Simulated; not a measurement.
Spin states of [VO]+, started linear. Each multiplicity (1, 3, 5) was relaxed separately from this start (or a copy with other small noise):

```xyz
2

V     -0.0038    -0.0030    -1.0011
O      0.0038     0.0030     1.0011
```

Charge 1. Energies are electronic, without zero-point terms. Only these multiplicities were tried. The multiplicity alone is fixed; the spatial state is the one that the search reached.

Results with B3LYP (VWN5)/def2-TZVP (unrestricted):

```csv
state,ΔE (kcal/mol),<S²>,point group,bonding,Hessian
broken-symmetry M_S = 0 state,7.6,1.00,C∞v,same bonds,minimum
triplet,0.0,2.05,C∞v,same bonds,minimum
quintet,62.2,6.01,C∞v,same bonds,minimum
```

- broken-symmetry M_S = 0 state: Distances (Å): V1–O2 1.531.
- triplet: Bonds (Å): V1–O2 1.537.
- quintet: Bond lengths (Å): V1–O2 1.826.

broken-symmetry M_S = 0 state: With <S²> = 1.00, this M_S = 0 solution mixes singlet and triplet and is not a pure singlet.
